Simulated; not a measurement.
The mean radii <r> (bohr) of the occupied orbitals of an atom or ion are listed with their occupations. Method: scalar-relativistic Kohn-Sham, PBE, spin-polarised, spherical densities, finite nucleus; Fermi nuclear charge, rms radius of each element as measured or else 0.836 A^(1/3) + 0.57 fm; computed with a radial shooting solver on a logarithmic mesh with Libxc functionals.

orbital  occ.      <r>
1s up       1  0.01457
1s down     1  0.01457
2s up       1  0.06121
2s down     1  0.06121
2p up       3  0.05640
2p down     3  0.05640
3s up       1   0.1579
3s down     1   0.1579
3p up       3   0.1611
3p down     3   0.1611
3d up       5   0.1463
3d down     5   0.1463
4s up       1   0.3439
4s down     1   0.3439
4p up       3   0.3687
4p down     3   0.3687
4d up       5   0.3842
4d down     5   0.3842
4f up       7   0.3877
4f down     7   0.3876
5s up       1   0.7317
5s down     1   0.7317
5p up       3   0.8252
5p down     3   0.8248
5d up       5   0.9941
5d down     5   0.9899
6s up       1    1.655
6s down     1    1.636
6p up       3    2.026
6p down     1    2.011
7s up       1    3.912
6d up       2    3.098

Name the element and its charge. Open shells, if any, are filled with parallel spins first.

Answer. Z = 88, radium, charge +1: Ra+ in [Hg] 6p4 7s1 6d2. The 1s radius gives Z: for a bare nucleus <r> = (2 gamma + 1)/(2Z) with gamma = sqrt(1 - (Z/c)^2), 0.01439 bohr for Z = 88, and screening makes it slightly larger (0.01457 here). The occupations add up to 87, and the charge is Z minus that.

Timing: the run behind this needed 0.34 s on one thread (processor not recorded).
